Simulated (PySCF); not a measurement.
Compound: Ga(AsMe3)H3, C3H12AsGa.
SMILES: `[H][Ga]([H])([H])<-[As](C)(C)C`

The closed-shell ground state was solved at several levels (PySCF, density fitting, gas phase). Geometry: PBE0-D3(BJ)/def2-SVP; no solvent, vibrations or thermal averaging. The calculation is non-relativistic and has no spin–orbit coupling, an omission that weighs most on arsenic and gallium.

| level | basis functions | total energy (Eh) | HOMO (eV) | LUMO (eV) | gap (eV) | dipole (D) |
| --- | --- | --- | --- | --- | --- | --- |
| PBE/pcJ-1 (pcSseg-1 on As, pcSseg-1 on Ga) | 283 | -4281.0409 | -6.32 | -0.16 | 6.16 | 5.49 |
| PBE/pcSseg-1 (pcSseg-2 on Ga) | 215 | -4281.2514 | -6.27 | -0.18 | 6.09 | 5.39 |
| B3LYP/pcSseg-1 (pcSseg-2 on Ga) | 215 | -4282.1656 | -7.30 | 0.31 | 7.61 | 5.40 |
| PBE0/def2-SVPD | 232 | -4280.9823 | -7.45 | 0.11 | 7.56 | 5.51 |

Estimate the row for PBE0/pcSseg-1 (pcSseg-2 on Ga), a basis of 215 functions; the other rows only guide the guess.

Total energy -4281.3694 Eh, HOMO -7.48 eV, LUMO 0.58 eV, gap 8.06 eV, dipole 5.48 D.

Over all these levels, which gives the widest orbital gap and which the narrowest?

PBE0/pcSseg-1 (pcSseg-2 on Ga) (global hybrid, 25 % exact exchange) has the widest, 8.06 eV, and PBE/pcSseg-1 (pcSseg-2 on Ga) (GGA) the narrowest, 6.09 eV. The two share the basis. From the narrowest to the widest the HOMO moves by -1.21 eV and the LUMO by +0.76 eV.

In the pcSseg-1 (pcSseg-2 on Ga) basis, how does the gap go with the fixed share of exact exchange?

PBE (0 %) 6.09 eV; B3LYP (20 %) 7.61 eV; PBE0 (25 %) 8.06 eV. Each rise in the share widens the gap here.

How far do the dipole and the HOMO energy spread over the levels?

The dipole runs from 5.39 to 5.51 D (mean 5.45 D) and the HOMO from -7.48 to -6.27 eV.

Cost: 5 timed runs behind this (inputs of 17 atoms) took 1.9 to 3.7 min of wall time each (median 2.9 min), on one thread of Intel Xeon at 2.5 GHz. For example: B3LYP/pcSseg-1 Ga:pcSseg-2 NMR shielding, 1.9 min; PBE/pcSseg-1 Ga:pcSseg-2 NMR shielding, 2.5 min; PBE0/pcSseg-1 Ga:pcSseg-2 NMR shielding, 2.9 min; TDDFT PBE0/def2-SVPD, 3.7 min. Each time covers all that its run computed. The hosts were shared, so the times are rough.
